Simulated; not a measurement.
## Molecular dynamics of C$_{2}$H$_{7}$AlClN

The input (input.yaml):

```yaml
crystal:
  periodic: [false, false, false]
  atoms:
    - { symbol: Al, position_ang: [-0.579, -0.3607, 0.194] }
    - { symbol: Cl, position_ang: [-1.0582, -1.2961, -2.1863] }
    - { symbol: "N", position_ang: [0.6688, 0.5019, -0.6505] }
    - { symbol: C, position_ang: [1.856, 1.3188, -0.7681] }
    - { symbol: H, position_ang: [0.2185, -0.1827, -1.7049] }
    - { symbol: C, position_ang: [-1.731, -1.0395, 1.6657] }
    - { symbol: H, position_ang: [1.7443, 2.043, -1.5807] }
    - { symbol: H, position_ang: [2.0278, 1.8732, 0.156] }
    - { symbol: H, position_ang: [2.7451, 0.7124, -0.9691] }
    - { symbol: H, position_ang: [-1.1357, -1.4424, 2.491] }
    - { symbol: H, position_ang: [-2.3996, -0.2764, 2.0797] }
    - { symbol: H, position_ang: [-2.3572, -1.8514, 1.2734] }
magnetization:
  spin_polarized: true
basis:
  gaussian: { orbitals: STO-3G }
hamiltonian:
  xc: b3lyp
md:
  timestep: 0.5
  n_steps: 150
  ensemble: nve
  temperature: 600.0
  initial_velocities: maxwell_boltzmann
  seed: 211775
```

Launched with:

```bash
$ dft run input.yaml --threads 1 --pin off --max-ram 2048MiB --backend cpu --events-out ev --progress --plain --runs-dir out
```

It starts from a rough guess of a transition structure, not a stationary point.

Output, in part (one step line in 2, the closing report, with atoms numbered from 0):

```
md step     0: t =     0.00 fs  T =   600.0 K  F+E_penalty+E_count = -22537.03147561 eV  E_kin = 0.775560 eV  conserved = -22536.25591562 eV  (26 SCF iters)
md step     2: t =     1.00 fs  T =   731.6 K  F+E_penalty+E_count = -22537.20114538 eV  E_kin = 0.945610 eV  conserved = -22536.25553558 eV  (27 SCF iters)
md step     4: t =     2.00 fs  T =   976.8 K  F+E_penalty+E_count = -22537.51947153 eV  E_kin = 1.262554 eV  conserved = -22536.25691786 eV  (26 SCF iters)
md step     6: t =     3.00 fs  T =  1249.4 K  F+E_penalty+E_count = -22537.88110223 eV  E_kin = 1.614936 eV  conserved = -22536.26616627 eV  (26 SCF iters)
md step     8: t =     4.00 fs  T =  1199.2 K  F+E_penalty+E_count = -22537.82183775 eV  E_kin = 1.550132 eV  conserved = -22536.27170588 eV  (26 SCF iters)
md step    10: t =     5.00 fs  T =   846.0 K  F+E_penalty+E_count = -22537.33985278 eV  E_kin = 1.093487 eV  conserved = -22536.24636584 eV  (26 SCF iters)
md step    12: t =     6.00 fs  T =   995.7 K  F+E_penalty+E_count = -22537.55120372 eV  E_kin = 1.287000 eV  conserved = -22536.26420417 eV  (26 SCF iters)
md step    14: t =     7.00 fs  T =  1153.0 K  F+E_penalty+E_count = -22537.75924163 eV  E_kin = 1.490319 eV  conserved = -22536.26892213 eV  (26 SCF iters)
md step    16: t =     8.00 fs  T =   952.2 K  F+E_penalty+E_count = -22537.48914273 eV  E_kin = 1.230751 eV  conserved = -22536.25839188 eV  (26 SCF iters)
md step    18: t =     9.00 fs  T =   745.4 K  F+E_penalty+E_count = -22537.21796392 eV  E_kin = 0.963530 eV  conserved = -22536.25443398 eV  (28 SCF iters)
md step    20: t =    10.00 fs  T =   733.4 K  F+E_penalty+E_count = -22537.20181881 eV  E_kin = 0.947940 eV  conserved = -22536.25387903 eV  (28 SCF iters)
md step    22: t =    11.00 fs  T =   956.7 K  F+E_penalty+E_count = -22537.49091931 eV  E_kin = 1.236605 eV  conserved = -22536.25431437 eV  (26 SCF iters)
md step    24: t =    12.00 fs  T =  1377.4 K  F+E_penalty+E_count = -22538.04011775 eV  E_kin = 1.780492 eV  conserved = -22536.25962618 eV  (26 SCF iters)
md step    26: t =    13.00 fs  T =  1736.9 K  F+E_penalty+E_count = -22538.51688794 eV  E_kin = 2.245139 eV  conserved = -22536.27174939 eV  (26 SCF iters)
md step    28: t =    14.00 fs  T =  1633.1 K  F+E_penalty+E_count = -22538.37532271 eV  E_kin = 2.110969 eV  conserved = -22536.26435367 eV  (26 SCF iters)
md step    30: t =    15.00 fs  T =  1477.7 K  F+E_penalty+E_count = -22538.15972170 eV  E_kin = 1.910083 eV  conserved = -22536.24963894 eV  (26 SCF iters)
md step    32: t =    16.00 fs  T =  1709.6 K  F+E_penalty+E_count = -22538.47967269 eV  E_kin = 2.209769 eV  conserved = -22536.26990334 eV  (26 SCF iters)
md step    34: t =    17.00 fs  T =  1673.4 K  F+E_penalty+E_count = -22538.42730323 eV  E_kin = 2.162990 eV  conserved = -22536.26431355 eV  (26 SCF iters)
md step    36: t =    18.00 fs  T =  1408.1 K  F+E_penalty+E_count = -22538.07695764 eV  E_kin = 1.820109 eV  conserved = -22536.25684855 eV  (27 SCF iters)
md step    38: t =    19.00 fs  T =  1222.5 K  F+E_penalty+E_count = -22537.83484262 eV  E_kin = 1.580243 eV  conserved = -22536.25459985 eV  (27 SCF iters)
md step    40: t =    20.00 fs  T =  1240.3 K  F+E_penalty+E_count = -22537.85777368 eV  E_kin = 1.603229 eV  conserved = -22536.25454500 eV  (27 SCF iters)
md step    42: t =    21.00 fs  T =  1467.2 K  F+E_penalty+E_count = -22538.15333536 eV  E_kin = 1.896461 eV  conserved = -22536.25687430 eV  (26 SCF iters)
md step    44: t =    22.00 fs  T =  1775.6 K  F+E_penalty+E_count = -22538.56037286 eV  E_kin = 2.295087 eV  conserved = -22536.26528567 eV  (27 SCF iters)
md step    46: t =    23.00 fs  T =  1819.2 K  F+E_penalty+E_count = -22538.62176740 eV  E_kin = 2.351503 eV  conserved = -22536.27026401 eV  (26 SCF iters)
md step    48: t =    24.00 fs  T =  1501.3 K  F+E_penalty+E_count = -22538.19498945 eV  E_kin = 1.940574 eV  conserved = -22536.25441559 eV  (25 SCF iters)
md step    50: t =    25.00 fs  T =  1333.7 K  F+E_penalty+E_count = -22537.98355962 eV  E_kin = 1.724003 eV  conserved = -22536.25955616 eV  (26 SCF iters)
md step    52: t =    26.00 fs  T =  1224.5 K  F+E_penalty+E_count = -22537.84576270 eV  E_kin = 1.582827 eV  conserved = -22536.26293619 eV  (26 SCF iters)
md step    54: t =    27.00 fs  T =   996.7 K  F+E_penalty+E_count = -22537.54537012 eV  E_kin = 1.288291 eV  conserved = -22536.25707863 eV  (26 SCF iters)
md step    56: t =    28.00 fs  T =   842.7 K  F+E_penalty+E_count = -22537.34405429 eV  E_kin = 1.089334 eV  conserved = -22536.25472049 eV  (27 SCF iters)
md step    58: t =    29.00 fs  T =   877.5 K  F+E_penalty+E_count = -22537.38926887 eV  E_kin = 1.134215 eV  conserved = -22536.25505389 eV  (27 SCF iters)
md step    60: t =    30.00 fs  T =  1092.2 K  F+E_penalty+E_count = -22537.66846795 eV  E_kin = 1.411791 eV  conserved = -22536.25667682 eV  (27 SCF iters)
md step    62: t =    31.00 fs  T =  1401.9 K  F+E_penalty+E_count = -22538.07336626 eV  E_kin = 1.812048 eV  conserved = -22536.26131867 eV  (26 SCF iters)
md step    64: t =    32.00 fs  T =  1596.5 K  F+E_penalty+E_count = -22538.33068299 eV  E_kin = 2.063613 eV  conserved = -22536.26706992 eV  (26 SCF iters)
md step    66: t =    33.00 fs  T =  1500.7 K  F+E_penalty+E_count = -22538.19915195 eV  E_kin = 1.939827 eV  conserved = -22536.25932486 eV  (26 SCF iters)
md step    68: t =    34.00 fs  T =  1398.9 K  F+E_penalty+E_count = -22538.06447444 eV  E_kin = 1.808216 eV  conserved = -22536.25625827 eV  (26 SCF iters)
md step    70: t =    35.00 fs  T =  1411.2 K  F+E_penalty+E_count = -22538.08621557 eV  E_kin = 1.824063 eV  conserved = -22536.26215278 eV  (26 SCF iters)
md step    72: t =    36.00 fs  T =  1340.4 K  F+E_penalty+E_count = -22537.99051973 eV  E_kin = 1.732542 eV  conserved = -22536.25797802 eV  (26 SCF iters)
md step    74: t =    37.00 fs  T =  1298.1 K  F+E_penalty+E_count = -22537.93278852 eV  E_kin = 1.677903 eV  conserved = -22536.25488512 eV  (26 SCF iters)
md step    76: t =    38.00 fs  T =  1416.9 K  F+E_penalty+E_count = -22538.08670980 eV  E_kin = 1.831541 eV  conserved = -22536.25516848 eV  (26 SCF iters)
md step    78: t =    39.00 fs  T =  1691.6 K  F+E_penalty+E_count = -22538.44340034 eV  E_kin = 2.186564 eV  conserved = -22536.25683638 eV  (27 SCF iters)
md step    80: t =    40.00 fs  T =  2040.0 K  F+E_penalty+E_count = -22538.89643894 eV  E_kin = 2.636843 eV  conserved = -22536.25959632 eV  (26 SCF iters)
md step    82: t =    41.00 fs  T =  2328.8 K  F+E_penalty+E_count = -22539.27307007 eV  E_kin = 3.010206 eV  conserved = -22536.26286436 eV  (26 SCF iters)
md step    84: t =    42.00 fs  T =  2434.3 K  F+E_penalty+E_count = -22539.40738400 eV  E_kin = 3.146572 eV  conserved = -22536.26081223 eV  (26 SCF iters)
md step    86: t =    43.00 fs  T =  2427.8 K  F+E_penalty+E_count = -22539.39674330 eV  E_kin = 3.138145 eV  conserved = -22536.25859818 eV  (26 SCF iters)
md step    88: t =    44.00 fs  T =  2369.9 K  F+E_penalty+E_count = -22539.32600267 eV  E_kin = 3.063386 eV  conserved = -22536.26261648 eV  (26 SCF iters)
md step    90: t =    45.00 fs  T =  2151.3 K  F+E_penalty+E_count = -22539.04043150 eV  E_kin = 2.780763 eV  conserved = -22536.25966875 eV  (26 SCF iters)
md step    92: t =    46.00 fs  T =  1879.6 K  F+E_penalty+E_count = -22538.68475916 eV  E_kin = 2.429587 eV  conserved = -22536.25517247 eV  (27 SCF iters)
md step    94: t =    47.00 fs  T =  1748.3 K  F+E_penalty+E_count = -22538.51399520 eV  E_kin = 2.259910 eV  conserved = -22536.25408557 eV  (27 SCF iters)
md step    96: t =    48.00 fs  T =  1814.0 K  F+E_penalty+E_count = -22538.60052996 eV  E_kin = 2.344781 eV  conserved = -22536.25574932 eV  (26 SCF iters)
md step    98: t =    49.00 fs  T =  1997.1 K  F+E_penalty+E_count = -22538.84078494 eV  E_kin = 2.581445 eV  conserved = -22536.25934035 eV  (26 SCF iters)
md step   100: t =    50.00 fs  T =  2137.8 K  F+E_penalty+E_count = -22539.02527878 eV  E_kin = 2.763312 eV  conserved = -22536.26196719 eV  (26 SCF iters)
md step   102: t =    51.00 fs  T =  2162.7 K  F+E_penalty+E_count = -22539.05207882 eV  E_kin = 2.795442 eV  conserved = -22536.25663706 eV  (26 SCF iters)
md step   104: t =    52.00 fs  T =  2268.0 K  F+E_penalty+E_count = -22539.18861279 eV  E_kin = 2.931595 eV  conserved = -22536.25701829 eV  (26 SCF iters)
md step   106: t =    53.00 fs  T =  2413.9 K  F+E_penalty+E_count = -22539.38569315 eV  E_kin = 3.120151 eV  conserved = -22536.26554219 eV  (26 SCF iters)
md step   108: t =    54.00 fs  T =  2290.7 K  F+E_penalty+E_count = -22539.22336539 eV  E_kin = 2.960995 eV  conserved = -22536.26237083 eV  (26 SCF iters)
md step   110: t =    55.00 fs  T =  1982.7 K  F+E_penalty+E_count = -22538.81941329 eV  E_kin = 2.562878 eV  conserved = -22536.25653513 eV  (27 SCF iters)
md step   112: t =    56.00 fs  T =  1737.6 K  F+E_penalty+E_count = -22538.50055235 eV  E_kin = 2.246048 eV  conserved = -22536.25450430 eV  (27 SCF iters)
md step   114: t =    57.00 fs  T =  1659.0 K  F+E_penalty+E_count = -22538.40013604 eV  E_kin = 2.144471 eV  conserved = -22536.25566520 eV  (26 SCF iters)
md step   116: t =    58.00 fs  T =  1694.3 K  F+E_penalty+E_count = -22538.44909249 eV  E_kin = 2.190053 eV  conserved = -22536.25903956 eV  (26 SCF iters)
md step   118: t =    59.00 fs  T =  1688.8 K  F+E_penalty+E_count = -22538.44575602 eV  E_kin = 2.182947 eV  conserved = -22536.26280879 eV  (26 SCF iters)
md step   120: t =    60.00 fs  T =  1523.6 K  F+E_penalty+E_count = -22538.22749980 eV  E_kin = 1.969411 eV  conserved = -22536.25808836 eV  (27 SCF iters)
md step   122: t =    61.00 fs  T =  1442.6 K  F+E_penalty+E_count = -22538.11490362 eV  E_kin = 1.864741 eV  conserved = -22536.25016259 eV  (26 SCF iters)
md step   124: t =    62.00 fs  T =  1690.8 K  F+E_penalty+E_count = -22538.44806467 eV  E_kin = 2.185524 eV  conserved = -22536.26254041 eV  (27 SCF iters)
md step   126: t =    63.00 fs  T =  1840.8 K  F+E_penalty+E_count = -22538.64552482 eV  E_kin = 2.379408 eV  conserved = -22536.26611646 eV  (27 SCF iters)
md step   128: t =    64.00 fs  T =  1695.2 K  F+E_penalty+E_count = -22538.45092483 eV  E_kin = 2.191256 eV  conserved = -22536.25966837 eV  (27 SCF iters)
md step   130: t =    65.00 fs  T =  1497.3 K  F+E_penalty+E_count = -22538.19054766 eV  E_kin = 1.935451 eV  conserved = -22536.25509653 eV  (27 SCF iters)
md step   132: t =    66.00 fs  T =  1461.9 K  F+E_penalty+E_count = -22538.14397903 eV  E_kin = 1.889645 eV  conserved = -22536.25433419 eV  (27 SCF iters)
md step   134: t =    67.00 fs  T =  1633.1 K  F+E_penalty+E_count = -22538.36735060 eV  E_kin = 2.110982 eV  conserved = -22536.25636897 eV  (26 SCF iters)
md step   136: t =    68.00 fs  T =  1909.7 K  F+E_penalty+E_count = -22538.73001233 eV  E_kin = 2.468433 eV  conserved = -22536.26157942 eV  (27 SCF iters)
md step   138: t =    69.00 fs  T =  2052.2 K  F+E_penalty+E_count = -22538.92067772 eV  E_kin = 2.652612 eV  conserved = -22536.26806584 eV  (26 SCF iters)
md step   140: t =    70.00 fs  T =  1860.8 K  F+E_penalty+E_count = -22538.66540759 eV  E_kin = 2.405240 eV  conserved = -22536.26016729 eV  (27 SCF iters)
md step   142: t =    71.00 fs  T =  1744.0 K  F+E_penalty+E_count = -22538.50237160 eV  E_kin = 2.254231 eV  conserved = -22536.24814077 eV  (26 SCF iters)
md step   144: t =    72.00 fs  T =  2092.9 K  F+E_penalty+E_count = -22538.96980118 eV  E_kin = 2.705243 eV  conserved = -22536.26455784 eV  (28 SCF iters)
md step   146: t =    73.00 fs  T =  2335.5 K  F+E_penalty+E_count = -22539.28488060 eV  E_kin = 3.018825 eV  conserved = -22536.26605532 eV  (27 SCF iters)
md step   148: t =    74.00 fs  T =  2277.2 K  F+E_penalty+E_count = -22539.20294743 eV  E_kin = 2.943509 eV  conserved = -22536.25943860 eV  (28 SCF iters)
md step   150: t =    75.00 fs  T =  2159.6 K  F+E_penalty+E_count = -22539.04746432 eV  E_kin = 2.791542 eV  conserved = -22536.25592258 eV  (27 SCF iters)
Total energy: -22539.04768598 eV, -828.2947249445 hartree
Atom 0 at    -0.363553    -0.490557    -0.360642 Å, force    -0.667106     0.002110    -1.809422 eV/Å
Atom 1 at    -1.477358    -1.563108    -2.017332 Å, force     1.394177     1.171935     1.745096 eV/Å
Atom 2 at     0.842614     0.827226    -0.878101 Å, force     2.559418    -1.334730    -2.185811 eV/Å
Atom 3 at     1.728369     1.346760     0.225005 Å, force    -0.202647     0.605784     1.189205 eV/Å
Atom 4 at     1.670305     0.840739    -1.764289 Å, force    -4.028959    -0.804399     2.752792 eV/Å
Atom 5 at    -1.239036    -0.598340     1.410460 Å, force    -1.810542     0.653349    -2.278395 eV/Å
Atom 6 at     1.883368     2.440087     0.021600 Å, force     0.242978    -0.497918     0.431589 eV/Å
Atom 7 at     1.220109     1.244076     1.230666 Å, force     0.430364     0.214952    -0.818571 eV/Å
Atom 8 at     2.739768     0.852299     0.316229 Å, force    -0.656017     0.263447    -0.174347 eV/Å
Atom 9 at    -0.616304    -0.109632     2.134740 Å, force     0.337980     0.183298     1.092635 eV/Å
Atom 10 at    -2.239692    -0.053112     1.351836 Å, force     1.520960    -0.071695    -0.040472 eV/Å
Atom 11 at    -1.596635    -1.583075     1.729089 Å, force     0.879393    -0.386132     0.095701 eV/Å
Dipole moment:     0.626160     0.235950     0.573261 e Å
```

All steps were run. The conserved energy stayed within 1.4 meV per atom of its start (net change -0.00058 meV per atom), so the integration is sound. The system heated up, since it started high on the potential surface and ran downhill. A run of 0.075 ps of so small a system gives no equilibrium averages. The orbitals stay closed-shell, which can raise the energy where a bond breaks towards radicals; this wasn't checked here. Limits of this set-up: minimal basis.

The step under study would form Cl2–H5 and break Al1–Cl2, N3–H5. These pairs go: Cl2–H5 1.76 → 3.97 Å, Al1–Cl2 2.60 → 2.27 Å, N3–H5 1.34 → 1.21 Å. In the last frame they stand as before the step (other bonds may differ from the relaxed reactants and products). It ends as one piece, C2H7AlClN. Pairs count as bonded within 1.25 times the sum of covalent radii (0.12 Å more for H–H).

Last frame:

```xyz
12
Properties=species:S:1:pos:R:3
Al -0.364 -0.491 -0.361
Cl -1.477 -1.563 -2.017
N 0.843 0.827 -0.878
C 1.728 1.347 0.225
H 1.670 0.841 -1.764
C -1.239 -0.598 1.411
H 1.883 2.440 0.022
H 1.220 1.244 1.231
H 2.740 0.852 0.316
H -0.616 -0.110 2.135
H -2.240 -0.053 1.352
H -1.597 -1.583 1.729
```

The run took 22 min on 1 CPU thread of a shared host.
